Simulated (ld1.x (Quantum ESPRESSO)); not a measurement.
Building the ultrasoft potential for curium (Cm) (PBE, scalar-relativistic).

Cm, ultrasoft, made with ld1.x (Quantum ESPRESSO) 7.5 (PBE, scalar-relativistic). Core [Xe] 4f14 5d10, reference 5f7 6s2 6p6 6d1 7s2 7p0. Waves: 6s (bound): rcut 1.70, rcutus 2.05 bohr; 7s (bound): rcut 1.70, rcutus 2.05 bohr; 6p (bound): rcut 2.20, rcutus 2.45 bohr; 7p (bound, empty): rcut 2.20, rcutus 2.45 bohr; 6d (bound): rcut 2.10, rcutus 2.75 bohr; 6d channel at 0.5 Ry: rcut 2.10, rcutus 2.75 bohr; 5f (bound): rcut 0.80, rcutus 0.95 bohr; 5f channel at 3.3 Ry: rcut 0.80, rcutus 0.95 bohr. Local part: all-electron potential smoothed inside 1.25 bohr (lloc = -1). Core correction: none. Augmentation charge: PSQ, radius 0.75 bohr.

What the tests gave:

```json
{"Configuration tests": "test run stopped at test 1 of 7 (negative rho)", "Lowest eigenvalue of the overlap operator": "-0.21 (s channel); it is negative, so in a basis up to 400 Ry S is not positive definite and the file is unfit for use", "Density cutoff estimated by the generator": "943 Ry"}
```

The ghost test of this file was not conclusive. Its overlap operator is not positive definite in a basis up to 400 Ry (lowest eigenvalue s -0.21, p -0.10), so the file is unfit for use: the generalised eigenproblem breaks down once the basis is large enough, and its test numbers describe a broken file.

Generation and tests took about 1.8 s on one core of a shared server CPU.
